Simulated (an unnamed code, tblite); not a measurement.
Species of one formula, C₂H₅CuN₂ (singlet), each relaxed with r2SCAN-D4/def2-SVP in the unnamed code.

The xTB rows come from tblite. B3LYP takes the VWN-RPA correlation. Correlated methods freeze 13 core orbitals.

A: At MP2/def2-TZVP the test of the restricted singlet for broken spin symmetry was undecided. B: At CCSD(T)/def2-SVP, MP2/def2-TZVP the test of the restricted singlet for broken spin symmetry was undecided.

Other spin states weren't relaxed.

A: Cu(CNMe)(NH2) (C2H5CuN2)

B: Cu(NCMe)(NH2) (C₂H₅CuN₂)

Task: Estimate their order by electronic energy at CAM-B3LYP-D4/def2-TZVP, counted from the lowest.

Result: B (0.00) < A (0.54), in eV.

Task: Do the other levels pick the same lowest one?

Result: Not HF/STO-3G. Energies above each level's lowest (eV):

| level | A | B |
| --- | --- | --- |
| GFN1-xTB | 0.86 | 0.00 |
| GFN2-xTB | 0.30 | 0.00 |
| HF/STO-3G | 0.00 | 2.77 |
| HF/def2-SVP | 0.71 | 0.00 |
| HF/def2-TZVP | 0.71 | 0.00 |
| PBE-D4/def2-SVP | 0.45 | 0.00 |
| PBE-D4/def2-TZVP | 0.50 | 0.00 |
| r2SCAN-D4/def2-TZVP | 0.50 | 0.00 |
| B97M-V/def2-TZVP | 0.60 | 0.00 |
| B3LYP-D4/def2-TZVP | 0.56 | 0.00 |
| PBE0-D4/def2-SVP | 0.51 | 0.00 |
| PBE0-D4/def2-TZVP | 0.54 | 0.00 |
| CAM-B3LYP-D4/def2-TZVP | 0.54 | 0.00 |
| MP2/def2-SVP | 0.57 | 0.00 |
| MP2/def2-TZVP | 0.53 | 0.00 |
| CCSD/def2-SVP | 0.66 | 0.00 |
| CCSD(T)/def2-SVP | 0.57 | 0.00 |
Point groups (tolerance 0.1 Å): A not assigned, B not assigned.

Cost (inputs of 10 atoms), on Arm Neoverse V1, for example: B97M-V/def2-TZVP single point in the unnamed code (2 runs), 16 to 17 s each on 2 threads. The times give a sense of scale. The hosts were shared, so the times are rough. The unnamed code was a development build.
